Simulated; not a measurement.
Values are calculated unless marked as measured or tabulated.
Lr32+, configuration [Xe] 4f14 5d3.

Code: a radial shooting solver on a logarithmic mesh with Libxc functionals. Model: scalar-relativistic Kohn-Sham, PBE, spin-polarised, spherical densities, finite nucleus; open shells are filled with parallel spins first (spin-orbit coupling, left out, can overturn this in heavy ions); Fermi nuclear charge, rms radius 5.95 fm (estimated from 0.836 A^(1/3) + 0.57 fm).

Energy parts (eV):
total: -1008033.76
kinetic: 1255980.00
electron-nucleus: -2545157.76
Hartree: 295873.47
exchange-correlation: -14729.48

Orbitals (lengths in bohr, moments of r in powers of bohr):
orbital,occ.,eigenvalue (eV),<r^2>,<r>
1s up,1,-154725.7,0.0001869,0.01143
1s down,1,-154725.7,0.0001869,0.01143
2s up,1,-31062.69,0.002747,0.04790
2s down,1,-31061.51,0.002747,0.04790
2p up,3,-24808.92,0.002640,0.04633
2p down,3,-24807.85,0.002640,0.04633
3s up,1,-8826.914,0.01765,0.1240
3s down,1,-8826.380,0.01765,0.1240
3p up,3,-7132.180,0.01994,0.1310
3p down,3,-7131.608,0.01994,0.1310
3d up,5,-5916.263,0.01679,0.1199
3d down,5,-5915.345,0.01679,0.1200
4s up,1,-3067.428,0.07886,0.2644
4s down,1,-3066.348,0.07886,0.2644
4p up,3,-2511.926,0.09497,0.2893
4p down,3,-2510.931,0.09492,0.2893
4d up,5,-2045.806,0.1015,0.2974
4d down,5,-2044.599,0.1014,0.2973
4f up,7,-1588.066,0.09262,0.2835
4f down,7,-1586.830,0.09243,0.2833
5s up,1,-1377.800,0.2903,0.5104
5s down,1,-1372.530,0.2893,0.5095
5p up,3,-1179.251,0.3544,0.5634
5p down,3,-1173.144,0.3539,0.5628
5d up,3,-995.5506,0.4137,0.6068
5d down,0,-989.2732,0.4139,0.6068

The highest occupied level is 5d up at -995.55 eV. The electron density at the nucleus is 1.782e+07 e/bohr^3 (large components only). The spin density at the nucleus is -201.5 e/bohr^3 (1s -5.6, 2s -55.1, 3s 11.5, 4s 42.6, 5s -194.9).

The run behind this needed 0.3 s of wall time on one thread (processor not recorded).
